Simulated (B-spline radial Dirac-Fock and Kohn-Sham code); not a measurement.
ΔSCF core binding energies without Breit or QED terms, calculated with an atomic code on a B-spline grid.

A sound run for plutonium as Pu⁷⁺, [Xe] 4f14 5d10 5f3 6s2 6p4: The ground state converged in 10 iterations, with total energy -29645.18126 Ha, virial ratio 1.80873 and highest orbital energy -96.30 eV. ΔSCF binding energies: K (1s) 122679.1 eV, L3 (2p3/2) 18222.9 eV, M5 (3d5/2) 3889.9 eV.

A second run, with one unsound setting: The ground state had not converged after 100 iterations, with total energy -29645.18044 Ha, virial ratio 1.80875 and highest orbital energy -96.00 eV. ΔSCF binding energies: K (1s) 122679.1 eV, L3 (2p3/2) 18222.9 eV, M5 (3d5/2) 3889.9 eV (not all states converged, so these are not final).

```
iter   energy (Ha)        error
   1   -29628.19908031  3.98e+00
   2   -29642.27934533  5.13e-01
   3   -29642.51544827  4.91e-01
   4   -29642.73261815  4.69e-01
   5   -29642.93234050  4.49e-01
   6   -29643.11598754  4.29e-01
   7   -29643.28482653  4.11e-01
   8   -29643.44002758  3.93e-01
   9   -29643.58267078  3.75e-01
  17   -29644.37654459  2.62e-01
  25   -29644.77725948  1.83e-01
  33   -29644.97841143  1.31e-01
  41   -29645.07913105  9.38e-02
  49   -29645.12958359  6.72e-02
  57   -29645.15493356  4.82e-02
  65   -29645.16773781  3.47e-02
  73   -29645.17425056  2.51e-02
  81   -29645.17759075  1.83e-02
  89   -29645.17931968  1.35e-02
  97   -29645.18022347  1.01e-02
 100   -29645.18043854  9.01e-03
```

**Question.** Which fault fits the second run best?
A. too few quadrature points
B. overfilled shell
C. nuclear radius in wrong units
D. damping too heavy

**Answer.** D. The input had damp = 0.97; ndamp = 100: damp is so close to 1 that the orbitals hardly move in each step.
